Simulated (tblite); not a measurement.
Parent: `[CH2:1]=[CH:2][CH2:3][Si@@H:4]([OH:5])[NH:6][SiH3:7]` with C1–C2–C3–Si4 95°, C2–C3–Si4–O5 -56°, C3–Si4–O5–H 36°, C3–Si4–N6–Si7 51°, C3H11NOSi2.

The geometries are computed with GFN2-xTB (gas phase). One conformer each, not checked by frequencies here.

| coordinate of the parent | value |
| --- | --- |
| C1=C2 | 1.323 Å |
| C2–C3 | 1.486 Å |
| C3–Si4 | 1.909 Å |
| Si4–O5 | 1.627 Å |
| Si4–N6 | 1.733 Å |
| N6–Si7 | 1.733 Å |
| C1–C2–C3 | 124.6° |
| C2–C3–Si4 | 109.2° |
| C3–Si4–O5 | 110.9° |
| C3–Si4–N6 | 107.7° |
| O5–Si4–N6 | 109.1° |
| Si4–N6–Si7 | 129.6° |

**Question.** How does the shared frame change in `[CH2:1]=[CH:2][CH2:3][Si@H:4]([SH:5])[NH:6][SiH3:7]` with C1–C2–C3–Si4 -102°, C2–C3–Si4–S5 57°, C3–Si4–S5–H -21°, C3–Si4–N6–Si7 -56°, C3H11NSSi2? Atoms pair as C1 = C1, C2 = C2, C3 = C3, Si4 = Si4, N6 = N6, Si7 = Si7 (parent first).

**Answer.** 
```json
{"parent": "C1=C2", "relative": "C1=C2", "value in the relative": "1.323 Å", "change": "0.000"}
{"parent": "C2–C3", "relative": "C2–C3", "value in the relative": "1.487 Å", "change": "+0.001"}
{"parent": "C3–Si4", "relative": "C3–Si4", "value in the relative": "1.909 Å", "change": "0.000"}
{"parent": "Si4–N6", "relative": "Si4–N6", "value in the relative": "1.725 Å", "change": "-0.008"}
{"parent": "N6–Si7", "relative": "N6–Si7", "value in the relative": "1.740 Å", "change": "+0.007"}
{"parent": "C1–C2–C3", "relative": "C1–C2–C3", "value in the relative": "124.5°", "change": "-0.1"}
{"parent": "C2–C3–Si4", "relative": "C2–C3–Si4", "value in the relative": "110.9°", "change": "+1.7"}
{"parent": "C3–Si4–N6", "relative": "C3–Si4–N6", "value in the relative": "110.2°", "change": "+2.5"}
{"parent": "Si4–N6–Si7", "relative": "Si4–N6–Si7", "value in the relative": "129.3°", "change": "-0.3"}
```

Of the parent's bonds, Si4–N6 and N6–Si7 change most and about equally (-0.008 to +0.007 Å). Bonds of the relative outside the shared frame: Si4–S5 2.153 Å. Point group C1 → C1.

**Question.** How does the shared frame change in `[CH2:1]=[CH:2][CH2:3][Si@@H:4]([OH:5])[N:6]([CH3:7])[SiH3:8]` with C1–C2–C3–Si4 -106°, C2–C3–Si4–O5 -62°, C3–Si4–O5–H 176°, C3–Si4–N6–C7 -77°, C4H13NOSi2? Atoms pair as C1 = C1, C2 = C2, C3 = C3, Si4 = Si4, O5 = O5, N6 = N6, Si7 = Si8 (parent first).

**Answer.** 
```json
{"parent": "C1=C2", "relative": "C1=C2", "value in the relative": "1.321 Å", "change": "-0.002"}
{"parent": "C2–C3", "relative": "C2–C3", "value in the relative": "1.487 Å", "change": "+0.001"}
{"parent": "C3–Si4", "relative": "C3–Si4", "value in the relative": "1.909 Å", "change": "0.000"}
{"parent": "Si4–O5", "relative": "Si4–O5", "value in the relative": "1.629 Å", "change": "+0.002"}
{"parent": "Si4–N6", "relative": "Si4–N6", "value in the relative": "1.740 Å", "change": "+0.007"}
{"parent": "N6–Si7", "relative": "N6–Si8", "value in the relative": "1.733 Å", "change": "0.000"}
{"parent": "C1–C2–C3", "relative": "C1–C2–C3", "value in the relative": "124.8°", "change": "+0.2"}
{"parent": "C2–C3–Si4", "relative": "C2–C3–Si4", "value in the relative": "111.0°", "change": "+1.8"}
{"parent": "C3–Si4–O5", "relative": "C3–Si4–O5", "value in the relative": "103.9°", "change": "-7.0"}
{"parent": "C3–Si4–N6", "relative": "C3–Si4–N6", "value in the relative": "113.7°", "change": "+6.0"}
{"parent": "O5–Si4–N6", "relative": "O5–Si4–N6", "value in the relative": "109.8°", "change": "+0.7"}
{"parent": "Si4–N6–Si7", "relative": "Si4–N6–Si8", "value in the relative": "124.7°", "change": "-4.9"}
```

Of the parent's bonds, Si4–N6 changes most (+0.007 Å). Bonds of the relative outside the shared frame: N6–C7 1.453 Å. Point group C1 → C1.

Run times: 3 timed runs behind this (GFN2-xTB geometry optimisation; inputs of 18 to 21 atoms) needed 1.6 to 2.1 s of wall time each, on one thread of AMD EPYC 7R43 or Arm Neoverse N1. The hosts were shared with other jobs.
